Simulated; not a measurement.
C₉H₂₈Si₁₃⁺, a nanocrystal cut from zinc blende SiC (hydrogen-capped), relaxed as a doublet with UKS PBE-D4/def2-SVP, starting from the PBE-D4/def2-SVP geometry of the neutral singlet. Force threshold 0.03 eV/Å.

Single mean-field runs in def2-SVP are fitted with def2-universal-jkfit.

Start:

```xyz
50

Si    0.3660    3.3068   -0.3763
Si   -0.7519    1.6930   -2.7890
Si   -0.7528    2.8193    2.4946
Si    2.1327    1.8908    1.7568
Si    0.9994    0.2730   -0.6462
Si    2.7803   -1.1387    1.4776
Si   -0.1069   -0.2263    2.2075
Si    1.6608   -2.7530   -0.9346
Si   -1.8743    1.1905    0.0727
Si   -3.0016   -0.4240   -2.3557
Si   -1.2265   -1.8410   -0.2065
Si   -0.1049   -1.3370   -3.0678
Si    0.5493   -3.2707    1.9339
C     0.7979    3.2115    1.4709
C    -0.3159    1.6239   -0.9397
C    -1.4270    0.0015   -3.3282
C    -1.4015    1.1329    1.9122
C     1.4591    0.2009    1.2044
C     0.3346   -1.4211   -1.2201
C     2.0860   -2.8150    0.9156
C    -0.7491   -1.9192    1.6311
C    -2.5286   -0.4926   -0.5184
H    -0.6692    4.3776   -0.6177
H     1.5944    3.6529   -1.1807
H     0.4790    2.0412   -3.5887
H    -1.7838    2.7683   -3.0248
H    -1.8013    3.8845    2.2896
H    -0.4147    2.7726    3.9642
H     3.3738    2.2260    0.9673
H     2.5078    1.8324    3.2171
H     2.2357    0.6106   -1.4455
H     4.0202   -0.7979    0.6888
H     3.1536   -1.1896    2.9387
H     0.2434   -0.2863    3.6752
H     2.8927   -2.4251   -1.7413
H     1.1402   -4.0914   -1.3974
H    -2.9239    2.2530   -0.1508
H    -4.0610    0.6252   -2.5859
H    -3.5546   -1.7535   -2.8058
H    -1.7632   -3.1806   -0.6513
H     1.1307   -1.0115   -3.8699
H    -0.6206   -2.6790   -3.5260
H     0.8945   -3.3475    3.4005
H     0.0163   -4.6162    1.5078
H     1.2038    4.1982    1.7897
H    -1.6720    0.0490   -4.4134
H    -2.3138    0.8812    2.5004
H     2.8687   -3.5914    1.0718
H    -1.6624   -2.1661    2.2199
H    -3.4392   -0.7417    0.0735
```

```csv
step,energy (eV),largest force component (eV/Å),SCF passes
1,-112095.8276,0.661,79
2,-112095.9428,0.228,30
3,-112095.9759,0.089,27
4,-112095.9792,0.041,26
5,-112095.9808,0.015,27
6 (rejected),-112095.9807,0.018,25
7,-112095.9808,0.015,27
```

Force components are those of the run's own axes.

End:

```xyz
50

Si    0.359    3.345   -0.384
Si   -0.724    1.706   -2.785
Si   -0.773    2.856    2.489
Si    2.131    1.919    1.726
Si    1.004    0.276   -0.667
Si    2.789   -1.159    1.441
Si   -0.129   -0.229    2.182
Si    1.669   -2.788   -0.950
Si   -1.884    1.197    0.077
Si   -2.994   -0.424   -2.347
Si   -1.233   -1.852   -0.204
Si   -0.074   -1.340   -3.066
Si    0.545   -3.311    1.921
C     0.783    3.226    1.469
C    -0.313    1.628   -0.897
C    -1.395    0.003   -3.276
C    -1.414    1.143    1.937
C     1.449    0.198    1.221
C     0.341   -1.430   -1.179
C     2.078   -2.832    0.910
C    -0.755   -1.937    1.653
C    -2.525   -0.495   -0.484
H    -0.697    4.386   -0.627
H     1.584    3.661   -1.196
H     0.529    2.038   -3.546
H    -1.753    2.783   -2.991
H    -1.830    3.899    2.251
H    -0.447    2.800    3.958
H     3.347    2.227    0.896
H     2.520    1.840    3.179
H     2.239    0.612   -1.458
H     3.992   -0.796    0.616
H     3.167   -1.184    2.899
H     0.198   -0.294    3.659
H     2.886   -2.434   -1.759
H     1.117   -4.109   -1.410
H    -2.925    2.264   -0.133
H    -4.035    0.639   -2.558
H    -3.523   -1.761   -2.780
H    -1.759   -3.195   -0.637
H     1.176   -0.998   -3.827
H    -0.586   -2.687   -3.493
H     0.876   -3.384    3.388
H    -0.006   -4.633    1.465
H     1.185    4.221    1.771
H    -1.615    0.057   -4.371
H    -2.326    0.894    2.526
H     2.860   -3.616    1.048
H    -1.668   -2.186    2.242
H    -3.440   -0.744    0.101
```

By distances, no bond broke or formed. The bond that changes most is Si2–C15, from 1.90 to 1.93 Å (atoms count from 1).

The force fell under the threshold at step 5, but the optimiser went on. No frequencies were taken in this run, so the end may be a saddle point.

Hardware: 2 threads of AMD EPYC 7R13 on a shared host and a share (18 GiB) of an NVIDIA H100 80GB HBM3. Wall time 42 s.
